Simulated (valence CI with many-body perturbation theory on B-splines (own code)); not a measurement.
Level structure of Db⁹²⁺

Calculated by relativistic CI+MBPT: three valence electrons over a frozen Dirac-Fock core [Ne], a basis of 11 s, 11 p, 9 d, 7 f, 5 g, 2 h, 1 i functions for each j, with the one-electron correlation potential Σ1 (screened to all orders), the two-electron term Σ2, the three-electron term Σ3, Breit, model QED; selected single and double excitations, second order for the rest (own B-spline code, finite nucleus).

The last digits are not significant, and no measured levels were compared; by estimate large intervals hold to a few tenths of a per cent, small ones and those within an open d or f shell to about a per cent.

Levels 1 to 45 of 70, with energies above the lowest level, (3s^2 3p1/2) J=1/2. "Leading %" is the weight of the configuration and term that name the level; weights of strongly mixed levels are sums over their largest components and can fall short. In the jj column 3d3/2^4 stands for four electrons in 3d with j = 3/2. Lifetimes count E1, E2, E3, M1 and M2 decay at the calculated energies, and are blank where another channel may lead or the interval is too uncertain; long ones can be off by a factor of two.

```
No.  Configuration  Term    J  E (eV)  Leading %  Lifetime      g                Leading jj
  1          3s²3p   ²P°  1/2     0.0        100            0.621        3s^2 3p1/2 (100 %)
  2          3s3p²    ⁴P  1/2   304.2         47   9.88 ps  1.992        3s 3p1/2^2 (100 %)
  3          3s²3p   ²P°  3/2  2108.9         99   12.5 ps  1.304         3s^2 3p3/2 (99 %)
  4          3s3p²    ⁴P  3/2  2360.4         85   1.68 ps  1.570     3s 3p1/2 3p3/2 (98 %)
  5          3s3p²    ²D  5/2  2390.3         65   22.3 ps  1.303    3s 3p1/2 3p3/2 (100 %)
  6          3s²3d    ²D  3/2  2411.7         35    106 fs  0.959     3s 3p1/2 3p3/2 (64 %)
  7          3s3p²    ²P  1/2  2437.9         68   10.9 fs  1.296    3s 3p1/2 3p3/2 (100 %)
  8          3s²3d    ²D  3/2  2487.9         62   7.49 fs  0.843         3s^2 3d3/2 (62 %)
  9         3s3p3d   ⁴F°  3/2  2686.0         66   8.69 ps  0.581     3s 3p1/2 3d3/2 (93 %)
 10         3s3p3d   ²F°  5/2  2718.3         38   12.9 ps  0.985    3s 3p1/2 3d3/2 (100 %)
 11            3p³   ²P°  3/2  2722.4         31    187 fs  1.164      3p1/2^2 3p3/2 (62 %)
 12         3s3p3d   ⁴D°  1/2  2765.2         52   14.5 fs  0.413    3s 3p1/2 3d3/2 (100 %)
 13         3s3p3d   ⁴D°  3/2  2789.3         21   7.64 fs  1.248     3s 3p1/2 3d3/2 (69 %)
 14          3s²3d    ²D  5/2  2870.4         99    490 fs  1.173         3s^2 3d5/2 (99 %)
 15          3p²3d    ²D  3/2  3051.0         43   2.76 ps  0.767      3p1/2^2 3d3/2 (99 %)
 16         3s3p3d   ⁴P°  5/2  3127.7         38    505 fs  1.336    3s 3p1/2 3d5/2 (100 %)
 17         3s3p3d   ²F°  7/2  3153.0         42    572 fs  1.209    3s 3p1/2 3d5/2 (100 %)
 18         3s3p3d   ²F°  5/2  3169.5         49    527 fs  1.018    3s 3p1/2 3d5/2 (100 %)
 19         3s3p3d   ²P°  3/2  3173.5         39    264 fs  1.113     3s 3p1/2 3d5/2 (99 %)
 20          3p²3d    ²D  5/2  3487.7         37    503 fs  1.174      3p1/2^2 3d5/2 (99 %)
 21          3s3p²    ⁴P  5/2  4486.6         65   45.2 fs  1.429        3s 3p3/2^2 (100 %)
 22          3s3p²    ²S  1/2  4546.5         67   14.9 fs  1.941        3s 3p3/2^2 (100 %)
 23          3s3p²    ²P  3/2  4557.7         57   7.34 fs  1.174        3s 3p3/2^2 (100 %)
 24            3p³   ²D°  5/2  4796.9         41   40.6 fs  1.191     3s 3p3/2 3d3/2 (58 %)
 25            3p³   ⁴S°  3/2  4814.9         32   17.5 fs  1.400      3p1/2 3p3/2^2 (59 %)
 26         3s3p3d   ⁴P°  1/2  4829.7         78   18.5 fs  2.127     3s 3p3/2 3d3/2 (93 %)
 27         3s3p3d   ⁴D°  3/2  4833.8         31   8.71 fs  1.227     3s 3p3/2 3d3/2 (68 %)
 28         3s3p3d   ²F°  7/2  4840.5         48   19.8 fs  1.180     3s 3p3/2 3d3/2 (99 %)
 29            3p³   ²P°  1/2  4844.8         63   13.9 fs  0.608      3p1/2 3p3/2^2 (63 %)
 30            3p³   ²D°  5/2  4849.9         35   9.39 fs  1.103     3s 3p3/2 3d3/2 (64 %)
 31         3s3p3d   ²D°  3/2  4891.8         53   6.45 fs  1.013     3s 3p3/2 3d3/2 (90 %)
 32         3s3p3d   ²F°  5/2  4908.5         47   5.32 fs  1.002     3s 3p3/2 3d3/2 (78 %)
 33         3s3p3d   ²P°  1/2  4923.3         48   5.02 fs  0.613     3s 3p3/2 3d3/2 (70 %)
 34          3p²3d    ²F  5/2  5111.0         43   32.6 fs  0.942  3p1/2 3p3/2 3d3/2 (85 %)
 35          3p²3d    ⁴F  3/2  5126.6         40   18.2 fs  0.854  3p1/2 3p3/2 3d3/2 (96 %)
 36          3p²3d    ⁴D  1/2  5132.3         80   14.5 fs  0.163  3p1/2 3p3/2 3d3/2 (99 %)
 37          3p²3d    ²G  7/2  5140.0         58   16.0 fs  0.984  3p1/2 3p3/2 3d3/2 (99 %)
 38          3s3d²    ⁴F  3/2  5166.9         39   10.2 fs  0.799         3s 3d3/2^2 (58 %)
 39          3p²3d    ⁴F  5/2  5173.2         25   11.5 fs  1.073  3p1/2 3p3/2 3d3/2 (72 %)
 40          3p²3d    ²P  1/2  5179.9         25   15.5 fs  1.718  3p1/2 3p3/2 3d3/2 (71 %)
 41         3s3p3d   ⁴F°  9/2  5204.9        100   22.3 ps  1.303    3s 3p3/2 3d5/2 (100 %)
 42          3s3d²    ⁴F  3/2  5205.8         30   6.59 fs  0.875  3p1/2 3p3/2 3d3/2 (61 %)
 43          3s3d²    ⁴F  5/2  5227.5         23   5.53 fs  1.052         3s 3d3/2^2 (57 %)
 44         3s3p3d   ²D°  5/2  5239.2         44   72.6 fs  1.328    3s 3p3/2 3d5/2 (100 %)
 45         3s3p3d   ⁴D°  7/2  5250.5         50    235 fs  1.265     3s 3p3/2 3d5/2 (99 %)
```

The ionisation energy to 3s² ¹S0 of the next ion comes out as 16402 eV (NIST: 16400 ± 400 eV (theoretical)). All 70 levels together are meant to be complete up to 5815.4 eV.

The run behind this needed 76 s of wall time on one thread of Arm Neoverse V2. The host was shared with other jobs.
